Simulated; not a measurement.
Results of a calculation; reference values are marked as such.
All-electron atom: Lr III in [Rn] 5f14 6d1 (not the ground configuration).

Code: a radial shooting solver on a logarithmic mesh with Libxc functionals. Model: scalar-relativistic Kohn-Sham, PBEsol, spin-unpolarised, spherical densities, finite nucleus; Fermi nuclear charge, rms radius 5.95 fm (estimated from 0.836 A^(1/3) + 0.57 fm).

Energy parts (hartree):
| part | energy |
|---|---|
| total | -37482.6538 |
| kinetic | 46586.1046 |
| electron-nucleus | -97157.0001 |
| Hartree | 13661.4705 |
| exchange-correlation | -573.2288 |

Orbitals (lengths in bohr, moments of r in powers of bohr; <r^-3> diverges for s and p1/2):
| orbital | occ. | eigenvalue (hartree) | <1/r> | <r^2> | <r^4> | <r^-3> |
|---|---|---|---|---|---|---|
| 1s | 2 | -5648.929 | 152.9 | 0.0001869 | 1.045e-07 | - |
| 2s | 2 | -1105.775 | 36.13 | 0.002749 | 0.00001346 | - |
| 2p | 6 | -876.1715 | 27.99 | 0.002641 | 0.00001404 | 78080 |
| 3s | 2 | -289.2749 | 13.13 | 0.01769 | 0.0004738 | - |
| 3p | 6 | -227.1092 | 10.89 | 0.02000 | 0.0006261 | 19820 |
| 3d | 10 | -182.3594 | 9.951 | 0.01686 | 0.0004931 | 1955 |
| 4s | 2 | -78.71364 | 5.761 | 0.07979 | 0.009071 | - |
| 4p | 6 | -58.50875 | 4.887 | 0.09662 | 0.01351 | 5526 |
| 4d | 10 | -41.45651 | 4.401 | 0.1043 | 0.01651 | 507.6 |
| 4f | 14 | -24.54375 | 4.060 | 0.09724 | 0.01620 | 117.9 |
| 5s | 2 | -18.83245 | 2.687 | 0.3202 | 0.1429 | - |
| 5p | 6 | -12.28327 | 2.261 | 0.4181 | 0.2480 | 1467 |
| 5d | 10 | -6.35558 | 1.904 | 0.5595 | 0.4692 | 114.0 |
| 6s | 2 | -3.14740 | 1.137 | 1.538 | 3.412 | - |
| 6p | 6 | -1.64605 | 0.8614 | 2.536 | 9.725 | 218.2 |
| 5f | 14 | -0.98116 | 1.347 | 1.190 | 2.981 | 14.76 |
| 6d | 1 | -0.53242 | 0.5135 | 7.045 | 85.86 | 6.744 |

The highest occupied level is 6d at -14.488 eV. The electron density at the nucleus is 1.779e+07 e/bohr^3 (large components only). Summed over all electrons, <r^2> = 54.23 bohr^2, which gives a Langevin (diamagnetic) susceptibility term of -42.9 x 10^-6 cm^3/mol.

Run time: the run behind this took 0.24 s of wall time on one thread of Arm Neoverse N1. The host was shared with other jobs.
